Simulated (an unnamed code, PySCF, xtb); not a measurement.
Energy difference R1 → P1 + P2 + P3, each structure at its B3LYP-D3(BJ)/def2-SVP stationary point, reached from a drawn start (curvature not checked).
R1, H9NO5Si (SMILES N[Si](O)(O)O.O.O) (charge 0, multiplicity 1):
```xyz
16

N      0.75280     0.36480    -1.52036
Si    -0.73386     0.74836    -0.66485
O     -0.33259     1.74736     0.58337
O     -1.74841     1.47156    -1.74860
O     -1.42226    -0.65049    -0.10480
H      0.62808    -0.04536    -2.44618
H      1.37629     1.16697    -1.61349
H     -0.10308     1.23554     1.38411
H     -2.65369     1.60745    -1.44404
H     -1.16561    -0.81516     0.82306
O      0.13173    -0.46782     2.16804
H      0.28331    -0.74484     3.07977
H      0.83159    -0.90875     1.60676
O      1.63467    -1.56910     0.29441
H      1.03121    -2.26961     0.00602
H      1.48990    -0.87100    -0.40311
```
P1: H4O4Si (SMILES O[Si](O)(O)O), charge 0, multiplicity 1.
P2, NH3 (SMILES N) (charge 0, multiplicity 1):
```csv
atom,x (Å),y (Å),z (Å)
N,0.0000,0.0000,0.3062
H,0.0000,0.9375,-0.1021
H,0.8119,-0.4688,-0.1020
H,-0.8119,-0.4688,-0.1020
```
P3, H2O (SMILES O) (charge 0, multiplicity 1):
```xyz
3

O      0.00000     0.00000     0.40079
H      0.00000     0.75702    -0.20039
H      0.00000    -0.75702    -0.20039
```

P less R. No zero-point or thermal terms. One arrangement of each flexible species, with no search for the lowest. No counterpoise correction.

The values were computed with the unnamed code (Gaussian basis) for Hartree–Fock, density functionals and correlated methods; PySCF for the D3/D4 terms; xtb for the GFN methods. Each number belongs to the level named beside it.

Q: One of these levels gives 31.0 kJ/mol for the reaction energy. Name it.
A) PBE0/def2-TZVPPD
B) PBE0-D3(BJ)/def2-TZVPPD
C) r2SCAN/def2-TZVPPD
D) GFN2-xTB

A: A, PBE0/def2-TZVPPD. The others give 13.2 (GFN2-xTB), 38.1 (r2SCAN/def2-TZVPPD), 44.9 (PBE0-D3(BJ)/def2-TZVPPD)

The unnamed code is a program for electronic structure.
